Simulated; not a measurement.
Species: U III. Configuration: [Rn] 5f4.

All-electron calculation, Dirac Kohn-Sham, PBEsol, spin-unpolarised, spherical densities, point nucleus; open shells are shared between the two j in proportion to 2j + 1. Program: a radial shooting solver on a logarithmic mesh with Libxc functionals.

Energy parts (hartree):
total: -28075.3202
kinetic: 34453.6830
electron-nucleus: -72500.1202
Hartree: 10442.7515
exchange-correlation: -471.6345

Orbitals (lengths in bohr, moments of r in powers of bohr; <r^-3> diverges for s and p1/2; r(max) is where P^2 peaks; r(90%) holds 90 % of the orbital's charge):
| orbital | occ. | eigenvalue (hartree) | <r^4> | r(max) | <r^-3> | r(90%) | small-component weight |
|---|---|---|---|---|---|---|---|
| 1s1/2 | 2 | -4255.841 | 1.955e-07 | 0.008112 | - | 0.0253 | 1.28e-01 |
| 2s1/2 | 2 | -795.0579 | 0.00002655 | 0.04853 | - | 0.0894 | 3.01e-02 |
| 2p1/2 | 2 | -766.5074 | 0.00001521 | 0.03464 | - | 0.0775 | 3.02e-02 |
| 2p3/2 | 4 | -625.8337 | 0.00002873 | 0.04358 | 35320 | 0.0910 | 2.55e-02 |
| 3s1/2 | 2 | -200.9045 | 0.0009450 | 0.1370 | - | 0.217 | 1.03e-02 |
| 3p1/2 | 2 | -187.9664 | 0.0008024 | 0.1268 | - | 0.209 | 1.03e-02 |
| 3p3/2 | 4 | -155.5542 | 0.001276 | 0.1446 | 8758 | 0.235 | 8.89e-03 |
| 3d3/2 | 4 | -135.1332 | 0.0008074 | 0.1112 | 1559 | 0.210 | 8.78e-03 |
| 3d5/2 | 6 | -128.5593 | 0.0009220 | 0.1159 | 1200 | 0.217 | 8.44e-03 |
| 4s1/2 | 2 | -51.40519 | 0.01921 | 0.3049 | - | 0.458 | 3.74e-03 |
| 4p1/2 | 2 | -45.58598 | 0.01959 | 0.3009 | - | 0.462 | 3.64e-03 |
| 4p3/2 | 4 | -37.13321 | 0.02989 | 0.3355 | 2309 | 0.513 | 3.11e-03 |
| 4d3/2 | 4 | -27.88483 | 0.03140 | 0.3232 | 385.4 | 0.521 | 2.90e-03 |
| 4d5/2 | 6 | -26.33116 | 0.03529 | 0.3332 | 288.6 | 0.537 | 2.77e-03 |
| 4f5/2 | 6 | -14.17415 | 0.03780 | 0.2834 | 71.14 | 0.546 | 2.43e-03 |
| 4f7/2 | 8 | -13.76946 | 0.04002 | 0.2877 | 66.58 | 0.554 | 2.38e-03 |
| 5s1/2 | 2 | -11.66425 | 0.3491 | 0.6340 | - | 0.943 | 1.20e-03 |
| 5p1/2 | 2 | -9.40881 | 0.4213 | 0.6527 | - | 0.990 | 1.11e-03 |
| 5p3/2 | 4 | -7.40908 | 0.6512 | 0.7249 | 543.7 | 1.10 | 9.23e-04 |
| 5d3/2 | 4 | -4.12128 | 1.128 | 0.7847 | 74.50 | 1.27 | 7.28e-04 |
| 5d5/2 | 6 | -3.82647 | 1.288 | 0.8086 | 54.94 | 1.31 | 6.88e-04 |
| 5f5/2 | 1.71429 | -0.50348 | 19.41 | 1.069 | 5.345 | 2.51 | 2.78e-04 |
| 5f7/2 | 2.28571 | -0.47504 | 22.77 | 1.092 | 4.811 | 2.61 | 2.63e-04 |
| 6s1/2 | 2 | -2.12781 | 8.794 | 1.359 | - | 2.12 | 2.84e-04 |
| 6p1/2 | 2 | -1.48904 | 14.53 | 1.488 | - | 2.40 | 2.24e-04 |
| 6p3/2 | 4 | -1.17399 | 24.90 | 1.690 | 81.98 | 2.75 | 1.71e-04 |

The highest occupied level is 5f7/2 at -12.926 eV. Summed over all electrons, <r^2> = 58.40 bohr^2, which gives a Langevin (diamagnetic) susceptibility term of -46.3 x 10^-6 cm^3/mol. For comparison, the ionisation energy in NIST's Atomic Spectra Database is 19.8 eV (measured). In exact Kohn-Sham theory the highest level is minus the ionisation energy, but local and semilocal functionals leave it too shallow, through self-interaction and a potential that decays too fast; potentials with the right tail come closer. The density falls to 0.001 e/bohr^3 at r = 3.85 bohr.

Beside tabulated values, note that spin-unpolarised runs miss the spin-polarisation part of the exchange energy of open shells.

Timing: the calculation behind this took 0.25 s on one thread (processor not recorded).
